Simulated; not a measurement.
**Telling isomers of FH6InSi2 apart by their spectra**

These gas-phase data were calculated for one isomer of FH6InSi2 at PBE0-D3(BJ)/def2-SVP (harmonic, unscaled wavenumbers; equilibrium rotational constants with average atomic masses):

```
rotational constants            : 3.812, 1.292, 0.9873 GHz
all wavenumbers above 1500 cm⁻¹ : 2234, 2233, 2232, 2231, 2217, 2214
```

Candidates:

(1) `[F][In]([SiH3])[SiH3]`, a singlet
(2) `F[SiH2][SiH2][InH2]`, a singlet

Q: Which candidate do the data belong to?

A: Candidate (1). No mode falls between 1500 and 1900 cm⁻¹, where the In–H stretch of (2) would stand.

The same quantities for all candidates:

```tsv
	rotational constants (GHz)	wavenumbers above 1500 cm⁻¹	E above the lowest, PBE0-D3(BJ)/def2-SVP (kcal/mol)
(1)	3.812, 1.292, 0.9873	2234, 2233, 2232, 2231, 2217, 2214	3.9
(2)	3.628, 1.375, 1.041	2256, 2243, 2228, 2215, 1800, 1793	0.0
```

Each candidate is one conformer. Atoms past krypton carry core potentials. Programs: an electronic-structure code.

Time and hardware: 4 timed runs behind this (inputs of 10 atoms) took 46 s to 2.9 min of wall time each, on 2 threads of Intel Xeon Platinum 8259CL (Skylake/Cascade Lake). The hosts were shared with other jobs. The program was a development build.
